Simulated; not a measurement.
System: C2H9FO2, charge 0, multiplicity 1. SMILES: CO.CO.F
Geometry from a B3LYP-D3(BJ)/def2-TZVP optimisation:
```
O
H 1 0.9704
C 1 1.4254 2 109.16
H 3 1.0887 1 107.18 2 -177.92
H 3 1.0932 4 108.65 1 120.20
H 3 1.0938 4 108.93 5 118.78
F 2 2.0014 1 140.84 3 120.89
H 7 0.9709 2 84.29 1 4.93
O 8 1.5625 7 162.56 2 4.41
H 9 0.9805 8 92.93 7 -7.52
C 9 1.4285 10 109.63 1 -114.21
H 11 1.0883 9 107.28 10 175.40
H 11 1.0920 12 108.90 9 -119.77
H 11 1.0931 12 109.10 13 -119.29
```

Property: vertical ionisation energy (to the doublet state of charge +1; each state is the SCF solution reached for its spin), in eV. Valence correlation only, unless marked. UHF or UKS for open shells. No spin-orbit coupling. Non-relativistic. CBS marks a two-point X^-3 extrapolation of the correlation energy; Hartree-Fock from the larger set. [CCSD(T)-MP2]/basis is that difference in the basis named.

```tsv
level	program	vertical ionisation energy (eV)	minus last row
HF/aug-cc-pVQZ	unnamed code	9.94	-1.42
SVWN5/def2-TZVPD	unnamed code	10.08	-1.28
PBE/def2-TZVPD	unnamed code	9.92	-1.44
r2SCAN/def2-TZVPD	unnamed code	10.12	-1.24
B3LYP/def2-TZVPD	unnamed code	10.50	-0.86
BHLYP/def2-TZVPD	unnamed code	10.97	-0.39
CAM-B3LYP/def2-TZVPD	unnamed code	10.91	-0.45
wB97M-V/def2-TZVPD	unnamed code	10.97	-0.39
wB97X-V/def2-TZVPD	unnamed code	11.00	-0.36
B2PLYP/def2-TZVPD	unnamed code	11.04	-0.32
RI-MP2/aug-cc-pVTZ	unnamed code	11.64	0.28
RI-MP2/aug-cc-pVQZ	unnamed code	11.70	0.34
RI-MP2/CBS(aug-cc-pVTZ,aug-cc-pVQZ)	unnamed code	11.76	0.40
SCS-MP2/aug-cc-pVDZ	unnamed code	11.39	0.03
SCS-MP2/aug-cc-pVTZ	unnamed code	11.55	0.19
CCSD/aug-cc-pVDZ	unnamed code	11.08	-0.28
CCSD/aug-cc-pVTZ	unnamed code	11.20	-0.16
CCSD(T)/aug-cc-pVDZ	unnamed code	11.09	-0.27
CCSD(T)/aug-cc-pVTZ	unnamed code	11.24	-0.12
RI-MP2/CBS(aug-cc-pVTZ,aug-cc-pVQZ)+[CCSD(T)-MP2]/aug-cc-pVDZ	unnamed code	11.37	0.01
RI-MP2/CBS(aug-cc-pVTZ,aug-cc-pVQZ)+[CCSD(T)-MP2]/aug-cc-pVTZ	unnamed code	11.36	0.00
```
